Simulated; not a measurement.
Reactions of CH$_{7}$ClOSi$_{2}$, SMILES `OC([SiH3])[SiH2]Cl`.

Program: an electronic-structure code. Geometries: PBE0-D4/def2-TZVP. ΔE: electronic, gas phase. CCSD(T)/CBS is the MP2 limit (def2-TZVPP, def2-QZVPP) plus CCSD(T) − MP2 in def2-TZVPP, frozen cores. This one scheme is used for every species. Each species was taken in one conformer, which may not be the lowest.

Q: Order these by ΔE at CCSD(T)/CBS, lowest first. (An estimate is asked.)
A. `OC([SiH3])[SiH2]Cl` + `O[SiH2]S` → `[SiH3]O[SiH2]S` + `OC[SiH2]Cl`
B. `OC([SiH3])[SiH2]Cl` + `O=C[SiH2][SiH3]` → `O=C[SiH]([SiH3])[SiH3]` + `OC[SiH2]Cl`
C. `OC([SiH3])[SiH2]Cl` + `N[SiH3]` → `OC([SiH3])N[SiH3]` + `[SiH3]Cl`
D. `OC([SiH3])[SiH2]Cl` + `BOC(C)C` → `CC(C)O[SiH2]Cl` + `BC(O)[SiH3]`
E. `OC([SiH3])[SiH2]Cl` + `N[SiH3]` → `[SiH3]N[SiH3]` + `OC[SiH2]Cl`
F. `OC([SiH3])[SiH2]Cl` + `CCSSC` → `CCS[SiH2]Cl` + `CSC(O)[SiH3]`

A: A (-109.8 kJ/mol), E (-61.8 kJ/mol), F (-41.2 kJ/mol), B (-18.7 kJ/mol), D (+26.7 kJ/mol), C (+47.0 kJ/mol).

Largest T1 diagnostic: 0.016, for `O=C[SiH]([SiH3])[SiH3]`.

Wall-clock times of runs on species here: CCSD(T)/def2-TZVPP single point (16 runs), 2.6 s to 16 min each. They ran on 2 to 4 threads of various AMD EPYC, Arm Neoverse and Intel Xeon processors (where recorded), plus one NVIDIA H100 GPU for 2 of the runs. Some shared hosts and GPUs; development build.
